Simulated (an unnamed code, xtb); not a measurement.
PBE against B3LYP (VWN5) for Si(Me)(OMe)3, multiplicity 1. Each level is taken at its own relaxed geometries (xtb for GFN2-xTB; the unnamed code for the rest; where no basis is named, def2-SVP; DFT functionals carry a dispersion term only where D3 is named).

The structure compared is the lowest at B3LYP (VWN5) among those that both levels reach and that pass the checks made (modes over 15 cm⁻¹, clear bonding, no singlet with degenerate open orbitals and, where defined, T1 under 0.022 for singlets or 0.03 for open shells and <S²> within 0.1 of the pure value). Its geometry at B3LYP (VWN5):

```xyz
20

C      0.7232    -0.1400     2.5781
O      0.3848     0.6841     1.4867
Si     0.2923     0.2873    -0.1177
C      1.9128     0.4362    -1.0234
O     -0.7509     1.3544    -0.8338
C     -2.0145     1.7401    -0.3351
O     -0.2957    -1.2728    -0.1389
C     -0.5384    -2.0715    -1.2721
H      0.2994    -1.1542     2.4746
H      1.8202    -0.2325     2.6908
H      0.3275     0.3119     3.5028
H      2.3212     1.4532    -0.9124
H      1.7896     0.2403    -2.1010
H      2.6545    -0.2775    -0.6292
H     -2.7436     0.9099    -0.3814
H     -2.3989     2.5692    -0.9510
H     -1.9500     2.0819     0.7130
H      0.3948    -2.3238    -1.8114
H     -1.2226    -1.5799    -1.9888
H     -1.0057    -3.0165    -0.9499
```
Charge 0, spin multiplicity 1.

| quantity | GFN2-xTB | PBE | B3LYP (VWN5) | PBE − B3LYP (VWN5) |
|---|---|---|---|---|
| CO[Si](C)(OC)OC (Cs) above CO[Si](C)(OC)OC (C1) [another conformation, C–O–Si–C torsions 54/55/180° against 55/87/169°] (kcal/mol) | -0.2 | 1.1 | 1.4 | -0.3 |
| mean C–H bond (Å) | 1.090 | 1.112 | 1.104 | +0.008 |
| mean C–Si bond (Å) | 1.895 | 1.866 | 1.862 | +0.004 |
| mean O–C bond (Å) | 1.401 | 1.414 | 1.409 | +0.005 |
| mean O–Si bond (Å) | 1.629 | 1.672 | 1.659 | +0.013 |
| highest mode (cm⁻¹) | 3065 | 3088 | 3128 | -40 |
| harmonic zero-point energy (kcal/mol) | 100.83 | 100.18 | 102.86 | -2.69 |

Energy differences are electronic, without zero-point terms. The ab initio and DFT runs are restricted. Only some starts were tried; other isomers or loose complexes may lie lower. Modes are matched by rank, not by symmetry. 

B3LYP (VWN5) is itself an approximate functional, so these are differences between two approximations. Differences are taken before rounding.
Bonds are judged by distance (1.2 times the sum of covalent radii, 1.32 for bridging hydrogen, 1.5 where pieces are held stiffly; atoms across a flat four-ring of two O, N, S or halogen bridges, and doubly bridged s-block atoms, are not joined).
